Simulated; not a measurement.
The numbers below are computed, except where a source is named.
The scandium ion Sc4+, 17 electrons, occupied as [Ne] 3p5 4f2 (not the ground configuration). Level of theory: Dirac Kohn-Sham, PBE, spin-unpolarised, spherical densities, point nucleus; open shells fill j = l - 1/2 first (a radial shooting solver on a logarithmic mesh with Libxc functionals).

Radial electron density D(r) = 4 pi r^2 rho(r):

```
   r/bohr * D(r) (the largest magnitude, 25.8, reaches the edge; | marks zero)
 0.006029 |    *
 0.007851 |       *
  0.01022 |           *
  0.01331 |                *
  0.01733 |                        *
  0.02257 |                                *
  0.02939 |                                         *
  0.03827 |                                                 *
  0.04983 |                                                    *
  0.06489 |                                                 *
  0.08449 |                                           *
     0.11 |                                      *
   0.1433 |                                         *
   0.1865 |                                                 *
   0.2429 |                                                      *
   0.3163 |                                              *
   0.4118 |                            *
   0.5363 |              *
   0.6983 |           *
   0.9093 |            *
    1.184 |         *
    1.542 |   *
    2.007 | *
    2.614 | *
    3.404 |*
    4.432 |*
    5.771 *
    7.515 *
```

D(r) has 3 maxima, at r = 0.0506, 0.239, 0.867 bohr, and minima at 0.116, 0.666 bohr, inside which lie 2.16, 10.53 electrons.

The run behind this took 0.07 s of wall time on one thread (processor not recorded).
